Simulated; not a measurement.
(2R)-1-silyloxypropan-2-ol (C₃H₁₀O₂Si), SMILES C[C@@H](O)CO[SiH3].

Geometry optimised at B3LYP-D3(BJ)/def2-SVP. One conformer was computed; it need not be the lowest.

Two levels are set side by side: PBE/def2-SVPD and CAM-B3LYP/def2-SVPD. Energy differences of separate SCF runs at the same geometry; the states with an electron removed or added have multiplicity 2 and 2. Differences are taken from unrounded values.

```json
[
 {"quantity": "vertical ionisation energy (eV)", "PBE": "9.33"},
 {"quantity": "vertical singlet–triplet gap (eV)", "PBE": "5.90"}
]
```

### Question
These are the PBE values. What does CAM-B3LYP give? (The exact figures need the calculation; the answer reports its results.)

### Answer

```tsv
quantity	CAM-B3LYP	PBE minus CAM-B3LYP
vertical ionisation energy (eV)	10.23	-0.89
vertical singlet–triplet gap (eV)	6.97	-1.07
```
